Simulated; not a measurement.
Nudged elastic band run: BrClH4O3Ti

The input (input.yaml):

```yaml
crystal:
  periodic: [false, false, false]
  atoms:
    - { symbol: Ti, position_ang: [-0.215107, 0.290808, -0.383934] }
    - { symbol: O, position_ang: [0.188229, 1.438825, 1.003311] }
    - { symbol: H, position_ang: [-0.332585, 2.221441, 1.265394] }
    - { symbol: Cl, position_ang: [1.196878, 0.582569, -2.079911] }
    - { symbol: O, position_ang: [-1.890734, 0.566104, -0.925094] }
    - { symbol: H, position_ang: [-2.655889, -0.03679, -0.943912] }
    - { symbol: O, position_ang: [-0.039728, -1.320895, 0.317966] }
    - { symbol: H, position_ang: [0.338373, -1.494824, 1.217415] }
    - { symbol: Br, position_ang: [1.152285, -0.480911, 3.291156] }
    - { symbol: H, position_ang: [0.768977, 0.596274, 2.328608] }
basis:
  gaussian: { orbitals: def2-SVP }
hamiltonian:
  xc: pbe
neb:
  order_check: false
  images: 7
  f_tol: 0.05
  max_iterations: 60
  final_atoms:
    - { symbol: Ti, position_ang: [-0.94757457, 0.42887441, -0.05056361] }
    - { symbol: O, position_ang: [1.75902205, 0.0414462, 1.79467423] }
    - { symbol: H, position_ang: [1.22388157, 0.64791247, 2.35027925] }
    - { symbol: Cl, position_ang: [0.72233756, 1.49740717, -1.10191361] }
    - { symbol: O, position_ang: [-2.33952588, 0.09592182, -1.10086236] }
    - { symbol: H, position_ang: [-2.73712751, -0.75705303, -1.35654551] }
    - { symbol: O, position_ang: [-0.24958349, -1.05622317, 0.54328254] }
    - { symbol: H, position_ang: [0.59290143, -0.87129045, 1.09891137] }
    - { symbol: Br, position_ang: [-1.50702338, 1.73033625, 1.88874678] }
    - { symbol: H, position_ang: [1.99339121, 0.60526932, 1.02498991] }
  initial_path:
    images:
      - { positions_ang: [[-0.215107, 0.290808, -0.383934], [0.188229, 1.438825, 1.003311], [-0.332585, 2.221441, 1.265394], [1.196878, 0.582569, -2.079911], [-1.890734, 0.566104, -0.925094], [-2.655889, -0.03679, -0.943912], [-0.039728, -1.320895, 0.317966], [0.338373, -1.494824, 1.217415], [1.152285, -0.480911, 3.291156], [0.768977, 0.596274, 2.328608]] }
      - { positions_ang: [[-0.16393162, 0.20063553, -0.27906835], [0.2286122, 1.21052777, 1.30153539], [-0.33468558, 1.68738471, 1.6457688], [1.38060756, 0.53389135, -1.87081086], [-1.79031085, 0.65747692, -0.86026274], [-2.57459767, 0.06655643, -0.859446], [-0.13172972, -1.47687615, 0.22516759], [0.11750488, -1.69735411, 1.1331627], [1.04846535, 0.30924714, 2.49268612], [0.73076446, 0.87111142, 2.16226633]] }
      - { positions_ang: [[-0.11275625, 0.11046305, -0.17420269], [0.2689954, 0.98223054, 1.59975979], [-0.33678615, 1.15332842, 2.02614359], [1.56433711, 0.48521369, -1.66171073], [-1.6898877, 0.74884983, -0.79543148], [-2.49330634, 0.16990285, -0.77498], [-0.22373143, -1.6328573, 0.13236919], [-0.10336325, -1.89988422, 1.04891041], [0.9446457, 1.09940529, 1.69421625], [0.69255191, 1.14594884, 1.99592467]] }
      - { positions_ang: [[-0.06158087, 0.02029058, -0.06933704], [0.30937859, 0.75393331, 1.89798418], [-0.33888673, 0.61927213, 2.40651839], [1.74806667, 0.43653604, -1.45261059], [-1.58946455, 0.84022275, -0.73060021], [-2.41201501, 0.27324928, -0.69051399], [-0.31573315, -1.78883846, 0.03957078], [-0.32423137, -2.10241433, 0.96465811], [0.84082605, 1.88956343, 0.89574637], [0.65433937, 1.42078626, 1.829583]] }
      - { positions_ang: [[-0.0104055, -0.06988189, 0.03552862], [0.34976179, 0.52563608, 2.19620857], [-0.3409873, 0.08521583, 2.78689319], [1.93179623, 0.38785839, -1.24351046], [-1.4890414, 0.93159567, -0.66576895], [-2.33072369, 0.3765957, -0.60604799], [-0.40773486, -1.94481961, -0.05322763], [-0.54509949, -2.30494445, 0.88040581], [0.7370064, 2.67972158, 0.09727649], [0.61612682, 1.69562369, 1.66324134]] }
      - { positions_ang: [[-0.24469777, 0.05480718, 0.01400556], [0.70207686, 0.40458861, 2.09582499], [0.05022992, 0.22588999, 2.6777397], [1.62943156, 0.66524558, -1.20811125], [-1.70166252, 0.72267721, -0.77454231], [-2.43232464, 0.09318352, -0.79367237], [-0.36819702, -1.7226705, 0.09589991], [-0.26059926, -1.94653095, 0.9350322], [0.17599895, 2.44237525, 0.54514406], [0.96044292, 1.42303509, 1.50367848]] }
      - { positions_ang: [[-0.47899004, 0.17949626, -0.00751749], [1.05439192, 0.28354114, 1.9954414], [0.44144714, 0.36656415, 2.56858622], [1.32706689, 0.94263278, -1.17271203], [-1.91428364, 0.51375875, -0.88331566], [-2.5339256, -0.19022866, -0.98129675], [-0.32865918, -1.50052139, 0.24502746], [0.02390097, -1.58811745, 0.98965859], [-0.38500849, 2.20502892, 0.99301164], [1.30475902, 1.1504465, 1.34411563]] }
      - { positions_ang: [[-0.7132823, 0.30418534, -0.02904055], [1.40670699, 0.16249367, 1.89505782], [0.83266435, 0.50723831, 2.45943274], [1.02470223, 1.22001997, -1.13731282], [-2.12690476, 0.30484028, -0.99208901], [-2.63552655, -0.47364085, -1.16892113], [-0.28912133, -1.27837228, 0.394155], [0.3084012, -1.22970395, 1.04428498], [-0.94601594, 1.96768258, 1.44087921], [1.64907511, 0.87785791, 1.18455277]] }
      - { positions_ang: [[-0.94757457, 0.42887441, -0.05056361], [1.75902205, 0.0414462, 1.79467423], [1.22388157, 0.64791247, 2.35027925], [0.72233756, 1.49740717, -1.10191361], [-2.33952588, 0.09592182, -1.10086236], [-2.73712751, -0.75705303, -1.35654551], [-0.24958349, -1.05622317, 0.54328254], [0.59290143, -0.87129045, 1.09891137], [-1.50702338, 1.73033625, 1.88874678], [1.99339121, 0.60526932, 1.02498991]] }
```

Launched with:

```bash
$ dft run input.yaml --threads 4 --pin off --max-ram 5120MiB --backend cpu --events-out ev --progress --plain --runs-dir out
```

Output, in part (warnings, iteration lines):

```
NEB end point (image 0): max|allowed force component| = 2.758e-2 eV/Å (the criterion of neb.relax_end_points is 1.000e-2)
NEB end point (image 8): max|allowed force component| = 2.022e-2 eV/Å (the criterion of neb.relax_end_points is 1.000e-2)
NEB iter   1: max|band force component| = 1.797e3 eV/Å  barrier→ = 431.8924 eV  barrier← = 432.2971 eV  Δτ_max = 0.2000 Å  (767 SCF iters)
NEB iter   2: max|band force component| = 1.091e3 eV/Å  barrier→ = 267.1146 eV  barrier← = 267.5192 eV  Δτ_max = 0.2000 Å  (351 SCF iters)
NEB iter   3: max|band force component| = 4.609e2 eV/Å  barrier→ = 127.7957 eV  barrier← = 128.2003 eV  Δτ_max = 0.2000 Å  (288 SCF iters)
NEB iter   4: max|band force component| = 2.457e2 eV/Å  barrier→ = 73.6629 eV  barrier← = 74.0675 eV  Δτ_max = 0.2000 Å  (270 SCF iters)
NEB iter   5: max|band force component| = 1.167e2 eV/Å  barrier→ = 39.3405 eV  barrier← = 39.7451 eV  Δτ_max = 0.2000 Å  (259 SCF iters)
NEB iter   6: max|band force component| = 6.045e1 eV/Å  barrier→ = 22.5339 eV  barrier← = 22.9385 eV  Δτ_max = 0.1978 Å  (267 SCF iters)
NEB iter   7: max|band force component| = 2.733e1 eV/Å  barrier→ = 13.3641 eV  barrier← = 13.7688 eV  Δτ_max = 0.2000 Å  (265 SCF iters)
NEB iter   8: max|band force component| = 1.363e1 eV/Å  barrier→ = 8.7929 eV  barrier← = 9.1976 eV  Δτ_max = 0.2000 Å  (257 SCF iters)
NEB iter   9: max|band force component| = 8.540e0 eV/Å  barrier→ = 6.1381 eV  barrier← = 6.5428 eV  Δτ_max = 0.2000 Å  (257 SCF iters)
NEB iter  10: max|band force component| = 7.308e0 eV/Å  barrier→ = 3.8990 eV  barrier← = 4.3037 eV  Δτ_max = 0.2000 Å  (257 SCF iters)
NEB iter  11: max|band force component| = 5.678e0 eV/Å  barrier→ = 3.1884 eV  barrier← = 3.5931 eV  Δτ_max = 0.1984 Å  (246 SCF iters)
NEB iter  12: max|band force component| = 4.417e0 eV/Å  barrier→ = 2.2760 eV  barrier← = 2.6806 eV  Δτ_max = 0.0994 Å  (245 SCF iters)
NEB iter  13: max|band force component| = 1.845e0 eV/Å  barrier→ = 1.5635 eV  barrier← = 1.9681 eV  Δτ_max = 0.2000 Å  (241 SCF iters)
NEB iter  14: max|band force component| = 1.614e0 eV/Å  barrier→ = 0.9692 eV  barrier← = 1.3738 eV  Δτ_max = 0.1591 Å  (249 SCF iters)
NEB iter  15: max|band force component| = 5.493e-1 eV/Å  barrier→ = 0.7386 eV  barrier← = 1.1432 eV  Δτ_max = 0.1985 Å  (241 SCF iters)
NEB iter  16: max|band force component| = 6.580e-1 eV/Å  barrier→ = 0.6484 eV  barrier← = 1.0531 eV  Δτ_max = 0.1011 Å  (229 SCF iters)
NEB iter  17: max|band force component| = 4.560e-1 eV/Å  barrier→ = 0.6026 eV  barrier← = 1.0072 eV  CI = image 2  Δτ_max = 0.0999 Å  (234 SCF iters)
NEB iter  18: max|band force component| = 3.997e-1 eV/Å  barrier→ = 0.5677 eV  barrier← = 0.9724 eV  CI = image 2  Δτ_max = 0.1015 Å  (234 SCF iters)
NEB iter  19: max|band force component| = 3.057e-1 eV/Å  barrier→ = 0.5051 eV  barrier← = 0.9098 eV  CI = image 2  Δτ_max = 0.0998 Å  (232 SCF iters)
NEB iter  20: max|band force component| = 2.793e-1 eV/Å  barrier→ = 0.4565 eV  barrier← = 0.8611 eV  CI = image 2  Δτ_max = 0.1019 Å  (235 SCF iters)
NEB iter  21: max|band force component| = 2.051e-1 eV/Å  barrier→ = 0.3906 eV  barrier← = 0.7953 eV  CI = image 2  Δτ_max = 0.1011 Å  (228 SCF iters)
NEB iter  22: max|band force component| = 2.103e-1 eV/Å  barrier→ = 0.3374 eV  barrier← = 0.7420 eV  CI = image 2  Δτ_max = 0.0504 Å  (224 SCF iters)
NEB iter  23: max|band force component| = 1.716e-1 eV/Å  barrier→ = 0.3127 eV  barrier← = 0.7174 eV  CI = image 2  Δτ_max = 0.0502 Å  (229 SCF iters)
NEB iter  24: max|band force component| = 1.603e-1 eV/Å  barrier→ = 0.2877 eV  barrier← = 0.6924 eV  CI = image 2  Δτ_max = 0.0502 Å  (230 SCF iters)
NEB iter  25: max|band force component| = 1.535e-1 eV/Å  barrier→ = 0.2657 eV  barrier← = 0.6703 eV  CI = image 2  Δτ_max = 0.1003 Å  (217 SCF iters)
NEB iter  26: max|band force component| = 3.141e-1 eV/Å  barrier→ = 0.2510 eV  barrier← = 0.6556 eV  CI = image 2  Δτ_max = 0.0503 Å  (223 SCF iters)
NEB iter  27: max|band force component| = 3.873e-1 eV/Å  barrier→ = 0.2589 eV  barrier← = 0.6635 eV  CI = image 2  Δτ_max = 0.1000 Å  (223 SCF iters)
NEB iter  28: max|band force component| = 4.250e-1 eV/Å  barrier→ = 0.2659 eV  barrier← = 0.6705 eV  CI = image 2  Δτ_max = 0.1975 Å  (228 SCF iters)
NEB iter  29: max|band force component| = 6.529e-1 eV/Å  barrier→ = 0.3082 eV  barrier← = 0.7129 eV  CI = image 2  Δτ_max = 0.1982 Å  (232 SCF iters)
NEB iter  30: max|band force component| = 7.300e-1 eV/Å  barrier→ = 0.3281 eV  barrier← = 0.7327 eV  CI = image 2  Δτ_max = 0.0993 Å  (238 SCF iters)
NEB iter  31: max|band force component| = 6.663e-1 eV/Å  barrier→ = 0.3561 eV  barrier← = 0.7607 eV  CI = image 2  Δτ_max = 0.1970 Å  (239 SCF iters)
NEB iter  32: max|band force component| = 7.265e-1 eV/Å  barrier→ = 0.3958 eV  barrier← = 0.8004 eV  CI = image 2  Δτ_max = 0.1969 Å  (239 SCF iters)
NEB iter  33: max|band force component| = 7.738e-1 eV/Å  barrier→ = 0.4280 eV  barrier← = 0.8326 eV  CI = image 2  Δτ_max = 0.1986 Å  (241 SCF iters)
NEB iter  34: max|band force component| = 8.034e-1 eV/Å  barrier→ = 0.4442 eV  barrier← = 0.8489 eV  CI = image 2  Δτ_max = 0.1967 Å  (237 SCF iters)
NEB iter  35: max|band force component| = 8.513e-1 eV/Å  barrier→ = 0.4652 eV  barrier← = 0.8698 eV  CI = image 2  Δτ_max = 0.1963 Å  (219 SCF iters)
NEB iter  36: max|band force component| = 8.196e-1 eV/Å  barrier→ = 0.5111 eV  barrier← = 0.9157 eV  CI = image 2  Δτ_max = 0.1970 Å  (238 SCF iters)
NEB iter  37: max|band force component| = 6.783e-1 eV/Å  barrier→ = 0.5643 eV  barrier← = 0.9689 eV  CI = image 2  Δτ_max = 0.1592 Å  (231 SCF iters)
NEB iter  38: max|band force component| = 6.559e-1 eV/Å  barrier→ = 0.5703 eV  barrier← = 0.9750 eV  CI = image 2  Δτ_max = 0.2000 Å  (229 SCF iters)
NEB iter  39: max|band force component| = 6.553e-1 eV/Å  barrier→ = 0.5503 eV  barrier← = 0.9550 eV  CI = image 2  Δτ_max = 0.1972 Å  (230 SCF iters)
NEB iter  40: max|band force component| = 1.130e0 eV/Å  barrier→ = 0.4658 eV  barrier← = 0.8704 eV  CI = image 2  Δτ_max = 0.2000 Å  (236 SCF iters)
NEB iter  41: max|band force component| = 6.144e-1 eV/Å  barrier→ = 0.5041 eV  barrier← = 0.9088 eV  CI = image 2  Δτ_max = 0.1969 Å  (240 SCF iters)
NEB iter  42: max|band force component| = 9.829e-1 eV/Å  barrier→ = 0.4437 eV  barrier← = 0.8484 eV  CI = image 2  Δτ_max = 0.0936 Å  (236 SCF iters)
NEB iter  43: max|band force component| = 9.122e-1 eV/Å  barrier→ = 0.4486 eV  barrier← = 0.8532 eV  CI = image 2  Δτ_max = 0.2000 Å  (232 SCF iters)
NEB iter  44: max|band force component| = 7.287e-1 eV/Å  barrier→ = 0.4184 eV  barrier← = 0.8230 eV  CI = image 2  Δτ_max = 0.1948 Å  (224 SCF iters)
NEB iter  45: max|band force component| = 6.962e-1 eV/Å  barrier→ = 0.4309 eV  barrier← = 0.8355 eV  CI = image 2  Δτ_max = 0.2000 Å  (232 SCF iters)
NEB iter  46: max|band force component| = 6.509e-1 eV/Å  barrier→ = 0.4258 eV  barrier← = 0.8304 eV  CI = image 2  Δτ_max = 0.2000 Å  (233 SCF iters)
NEB iter  47: max|band force component| = 6.675e-1 eV/Å  barrier→ = 0.4259 eV  barrier← = 0.8306 eV  CI = image 2  Δτ_max = 0.1997 Å  (239 SCF iters)
NEB iter  48: max|band force component| = 7.421e-1 eV/Å  barrier→ = 0.4174 eV  barrier← = 0.8221 eV  CI = image 2  Δτ_max = 0.2000 Å  (227 SCF iters)
NEB iter  49: max|band force component| = 7.002e-1 eV/Å  barrier→ = 0.3846 eV  barrier← = 0.7892 eV  CI = image 2  Δτ_max = 0.1874 Å  (243 SCF iters)
NEB iter  50: max|band force component| = 8.188e-1 eV/Å  barrier→ = 0.4136 eV  barrier← = 0.8183 eV  CI = image 2  Δτ_max = 0.1873 Å  (227 SCF iters)
NEB iter  51: max|band force component| = 4.385e-1 eV/Å  barrier→ = 0.3538 eV  barrier← = 0.7585 eV  CI = image 2  Δτ_max = 0.0952 Å  (238 SCF iters)
NEB iter  52: max|band force component| = 4.853e-1 eV/Å  barrier→ = 0.3631 eV  barrier← = 0.7678 eV  CI = image 2  Δτ_max = 0.1881 Å  (234 SCF iters)
NEB iter  53: max|band force component| = 6.250e-1 eV/Å  barrier→ = 0.3835 eV  barrier← = 0.7881 eV  CI = image 2  Δτ_max = 0.2000 Å  (239 SCF iters)
NEB iter  54: max|band force component| = 5.916e-1 eV/Å  barrier→ = 0.3629 eV  barrier← = 0.7675 eV  CI = image 2  Δτ_max = 0.1878 Å  (238 SCF iters)
NEB iter  55: max|band force component| = 6.063e-1 eV/Å  barrier→ = 0.3696 eV  barrier← = 0.7742 eV  CI = image 2  Δτ_max = 0.1995 Å  (232 SCF iters)
NEB iter  56: max|band force component| = 5.758e-1 eV/Å  barrier→ = 0.3667 eV  barrier← = 0.7713 eV  CI = image 2  Δτ_max = 0.2000 Å  (234 SCF iters)
NEB iter  57: max|band force component| = 6.588e-1 eV/Å  barrier→ = 0.3747 eV  barrier← = 0.7793 eV  CI = image 2  Δτ_max = 0.2000 Å  (239 SCF iters)
NEB iter  58: max|band force component| = 7.288e-1 eV/Å  barrier→ = 0.4005 eV  barrier← = 0.8052 eV  CI = image 2  Δτ_max = 0.0976 Å  (237 SCF iters)
NEB iter  59: max|band force component| = 7.418e-1 eV/Å  barrier→ = 0.3954 eV  barrier← = 0.8000 eV  CI = image 2  Δτ_max = 0.1993 Å  (225 SCF iters)
NEB iter  60: max|band force component| = 8.087e-1 eV/Å  barrier→ = 0.3992 eV  barrier← = 0.8038 eV  CI = image 2  Δτ_max = 0.1225 Å  (235 SCF iters)
Error: NEB band did not converge after 60 iterations: max|band force component| = 8.09e-1 eV/Å (threshold 5.0e-2); raise `neb.max_iterations` in a new run, which can start from the last band evaluated (`neb.initial_path`, with `crystal.atoms` and `neb.final_atoms` set to its first and last images), …
```

It did not converge within its limit. The band didn't meet its force threshold, so its energies are provisional: the largest band force was still 0.81 eV/Å, and over the last iterations the top stayed at 0.40 eV. Neighbouring images lie up to 3.2 Å apart, so the band is torn or far too coarse. The orbitals stay closed-shell, which can raise the energy where a bond breaks towards radicals; this wasn't checked here.

Final band (atoms are numbered from 1 in the order of the input):

```csv
image,path coordinate (Å),energy (eV),Ti1–O2 (Å),Br9–H10 (Å),Ti1–Br9 (Å)
0,0.00,0.00,1.85,1.49,4.00
1,3.19,0.16,1.82,1.46,4.70
2,6.38,0.40,1.82,1.46,4.32
3,8.23,0.28,2.10,1.93,2.85
4,10.08,-0.22,2.28,2.44,2.47
5,11.94,-0.11,2.35,2.26,2.51
6,13.79,-0.02,2.26,2.29,2.53
7,15.64,-0.21,2.43,2.90,2.46
8,17.49,-0.40,3.30,3.78,2.40
```

The run took 7.8 min on 4 threads of Intel(R) Xeon(R) 6975P-C (Granite Rapids), with other jobs on the host, peak memory 0.27 GiB.
